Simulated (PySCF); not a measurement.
The PySCF input:
```python
from pyscf import gto, scf, dft

mol = gto.Mole()
mol.atom = '''
    O     2.01261077    0.20870753   -0.14567258
    C     0.81842029    0.08487010   -0.05923718
    C    -0.20544379    1.16918354    0.08173403
    C    -1.40719724    0.59616696    0.14353263
    C    -1.26164852   -0.87292599    0.04963817
    C     0.02804982   -1.18757928   -0.06889427
    H     0.04783856    2.21082361    0.12043022
    H    -2.36125158    1.08186670    0.24542316
    H    -2.10103682   -1.54460556    0.07755686
    H     0.48048032   -2.15603700   -0.15866989
'''
mol.basis = 'def2-sv(p)'
mol.verbose = 4
mol.max_memory = 1800
mol.build()

mf = dft.RKS(mol)
mf.xc = 'r2scan'
mf = mf.density_fit(auxbasis='def2-universal-jkfit')
mf.kernel()
```

Question: Predict the HOMO energy from PySCF with DF-R2SCAN/def2-SV(P).

Answer: -6.23 eV

Question: Predict the nuclear repulsion energy from DF-R2SCAN/def2-SV(P).

Answer: 201.5889 Eh

Question: Predict the dipole moment from DF-R2SCAN/def2-SV(P).

Answer: 2.94 D

Question: Give the number of basis functions at the level DF-R2SCAN/def2-SV(P).

Answer: 92
